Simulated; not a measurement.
The same path of AlF₂H₅OSSi (11 atoms, charge 0, multiplicity 1) was run twice with different band settings. Lost on the way: S9–H11. Made: O2–H11.

All numbers below come from an electronic-structure code, RKS PBE0-D4/def2-SVP.

Relaxed end points:

```xyz
11
Properties=species:S:1:pos:R:3
Al -0.022 0.244 0.421
O -0.739 -0.140 1.910
Si -1.592 -0.869 3.108
H -2.706 -1.702 2.559
H -0.706 -1.746 3.934
H -2.182 0.176 4.005
F 1.630 0.058 0.276
F -0.905 0.090 -0.978
S 0.055 2.715 0.724
H 1.388 2.756 0.486
H 0.218 2.591 2.061
```

```xyz
11
Properties=species:S:1:pos:R:3
Al -0.046 0.757 0.491
O -0.134 0.251 2.339
Si -1.510 -0.679 2.883
H -1.506 -1.952 2.135
H -1.188 -0.900 4.321
H -2.748 0.123 2.757
F 1.227 -0.097 -0.168
F -1.578 0.076 0.274
S 0.174 2.939 0.534
H 1.392 2.883 -0.049
H 0.356 0.773 2.988
```

Common settings: spring 5.0 eV/Å²; optimiser quadratic models (default); start path through a guess of the saddle point; force threshold 0.03 eV/Å; iteration limit 60; end points relaxed.

| run | movable images | climbing image |
| --- | --- | --- |
| 1 | 5 | yes |
| 2 | 8 | no |

(1) What does each run give, and how far can it be trusted?

Results:

(1) Run 1: converged after 24 iterations, highest image 0.337 eV above the first end. A vibrational analysis at the climbing image gives one clearly imaginary mode, 905i cm⁻¹: a first-order saddle point.
Run 2: converged after 22 iterations, highest image 0.316 eV above the first end. No image climbed, so the highest image needn't sit at the top of the path.
The orbitals stay closed-shell, which can raise the energy where a bond breaks towards radicals; this wasn't checked here.

Wall time of the runs: PBE0-D4/def2-SVP relaxation (2 runs, 11 atoms), 51 to 65 s each; PBE0-D4/def2-SVP vibrational analysis, 83 s; PBE0-D4/def2-SVP path search (2 runs, 11 atoms), 4 to 6.2 min each. They ran on 4 threads of Arm Neoverse V2. Launch command: `dft run input.yaml --threads 4 --pin off --max-ram 5120MiB --backend cpu --events-out ev --progress --plain --runs-dir out`. Each time covers all that its run computed. The hosts were shared, and the program was a development build.
